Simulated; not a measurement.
Compare A (`CS[SiH]1CC1`) with its isomer B (`C=C(C)S[SiH3]`).

Computed with an electronic-structure code on PBE0-D4/def2-TZVP structures; ΔE is electronic, products minus reactants. CBS: MP2 limit from def2 TZ/QZ plus the TZ coupled-cluster correction, frozen cores. Functionals use def2-TZVPP. B3LYP here is the variant with VWN-RPA as its local correlation; programs differ in this. Each species was taken in one conformer, which may not be the lowest.

(1) Which is lower in electronic energy at CCSD(T)/CBS, and by how much? (An estimate is asked.)

(2) Give E(B) − E(A) in kcal/mol with PBE0-D4, PBE-D4, B3LYP, CCSD(T)/def2-TZVPP, r2SCAN-D4, HF/def2-TZVPP, B3LYP-D4. (An estimate is asked.)

Largest T1 diagnostic: 0.011.

Answers

(1) The program gave: B, by 4.6 kcal/mol.

(2) The program gave: PBE0-D4 -0.6, PBE-D4 -1.1, B3LYP -5.0, CCSD(T)/def2-TZVPP -5.1, r2SCAN-D4 -1.4, HF/def2-TZVPP -10.2, B3LYP-D4 -6.1. None reverses the order clearly.

The D4 term adds −1.2 kcal/mol with B3LYP and −0.6 kcal/mol with PBE0; it sums over pairs of atoms, weighted by their polarisabilities, and B3LYP, whose exchange is more repulsive, gets the larger term. In def2-TZVPP, CCSD(T) changes the Hartree–Fock value by +5.1 kcal/mol (the triples alone add +0.0 kcal/mol) and MP2 changes it by +6.7 kcal/mol.

Wall-clock times of runs on species here (13 atoms): PBE-D4/def2-TZVPP single point (2 runs), 2.6 to 3.4 s each; r2SCAN-D4/def2-TZVPP single point (2 runs), 5.5 to 6.5 s each; PBE0-D4/def2-TZVP relaxation (2 runs), 33 s to 1.7 min each; CCSD(T)/def2-TZVPP single point (2 runs), 3 to 4.2 min each. They ran on 4 threads of Arm Neoverse V1 or Arm Neoverse V2. The hosts were shared, and the program was a development build.
